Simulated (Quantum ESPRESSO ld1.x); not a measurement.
Pa76+, configuration [Ne] 3s2 3p3. Calculated with ld1.x of Quantum ESPRESSO 7.5: Dirac Kohn-Sham, LDA (Slater exchange, VWN5 correlation), spin-unpolarised, spherical densities, point nucleus; open shells fill j = l - 1/2 first.

Radial electron density D(r) = 4 pi r^2 rho(r):

r (bohr),D(r) (e/bohr)
0.0005515,9.741
0.0006955,13.42
0.0008771,18.36
0.001115,25.16
0.001406,33.73
0.001773,44.61
0.002236,57.95
0.00282,73.65
0.003585,91.67
0.004522,109.3
0.005702,125.0
0.007191,135.7
0.009069,139.0
0.01153,133.9
0.01454,124.0
0.01834,116.6
0.02312,119.8
0.0294,135.7
0.03707,151.2
0.04675,147.0
0.05896,115.5
0.07436,75.62
0.09453,54.00
0.1192,50.95
0.1503,41.28
0.1896,20.70
0.2391,5.516
0.304,0.6266
0.3833,0.02959
0.4834,0.0004429

D(r) has 2 maxima, at r = 0.00885, 0.0405 bohr, and minima at 0.0195 bohr, inside which lie 2.17 electrons.

Time and hardware: the run behind this took 0.65 s of wall time on one thread (processor not recorded).
